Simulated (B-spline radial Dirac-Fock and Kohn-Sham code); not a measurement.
Magnetic form factor of the 5d shell of No³²⁺

System: the No³²⁺ ion, configuration [Xe] 4f14 5d2.

Input of the calculation (task.json; shells as n, l, electrons):

```json
{"items": [{
  "Z": 102,
  "q": 32,
  "cfg": [[1, 0, 2], [2, 0, 2], [2, 1, 6], [3, 0, 2], [3, 1, 6], [3, 2, 10], [4, 0, 2], [4, 1, 6], [4, 2, 10], [4, 3, 14], [5, 0, 2], [5, 1, 6], [5, 2, 2]],
  "A": 259,
  "rrms": 5.8989,
  "do": ["scatter"],
  "s": [0.0, 0.05, 0.1, 0.15, 0.2, 0.25, 0.3, 0.35, 0.4, 0.45, 0.5, 0.6, 0.7, 0.8, 0.9, 1.0, 1.1, 1.2, 1.4, 1.6, 1.8, 2.0, 2.5, 3.0, 3.5, 4.0, 5.0, 6.0],
  "pz": [0, 0.1, 0.14, 0.2, 0.28, 0.4, 0.57, 0.8, 1.1, 1.6, 2.3, 3.2, 4.5, 6.4, 9.0, 13.0, 18.0, 26.0, 36.0, 51.0, 72.0],
  "hv_scatter": [2000, 5000, 17479.3, 20000, 30000, 50000, 200000, 1000000]
}]}
```

Command: `python xray_run.py task.json out`

The computed values come from a radial finite-basis atomic code: relativistic Hartree-Fock (Dirac-Fock) wave functions, averaged over the configuration. ⟨j_K⟩ is the integral of the 5d radial density with the spherical Bessel function j_K(4πsr), s = sin θ/λ.

| s (Å⁻¹) | ⟨j0⟩ | ⟨j2⟩ | ⟨j4⟩ |
| --- | --- | --- | --- |
| 0 | 1.0000 | 0.0000 | 0.0000 |
| 0.05 | 0.9922 | 0.0031 | 0.0000 |
| 0.1 | 0.9689 | 0.0124 | 0.0001 |
| 0.15 | 0.9312 | 0.0272 | 0.0003 |
| 0.2 | 0.8804 | 0.0468 | 0.0008 |
| 0.25 | 0.8184 | 0.0701 | 0.0019 |
| 0.3 | 0.7476 | 0.0958 | 0.0037 |
| 0.35 | 0.6703 | 0.1227 | 0.0065 |
| 0.4 | 0.5892 | 0.1494 | 0.0105 |
| 0.45 | 0.5069 | 0.1746 | 0.0159 |
| 0.5 | 0.4256 | 0.1970 | 0.0225 |
| 0.6 | 0.2751 | 0.2302 | 0.0398 |
| 0.7 | 0.1507 | 0.2442 | 0.0610 |
| 0.8 | 0.0595 | 0.2381 | 0.0838 |
| 0.9 | 0.0024 | 0.2147 | 0.1052 |
| 1 | -0.0247 | 0.1792 | 0.1223 |
| 1.1 | -0.0287 | 0.1377 | 0.1330 |
| 1.2 | -0.0175 | 0.0960 | 0.1362 |
| 1.4 | 0.0215 | 0.0288 | 0.1212 |
| 1.6 | 0.0517 | -0.0051 | 0.0872 |

Radial moments of the shell: ⟨r²⟩ = 0.4274, ⟨r⁴⟩ = 0.2525, ⟨r⁶⟩ = 0.1881 in powers of bohr.
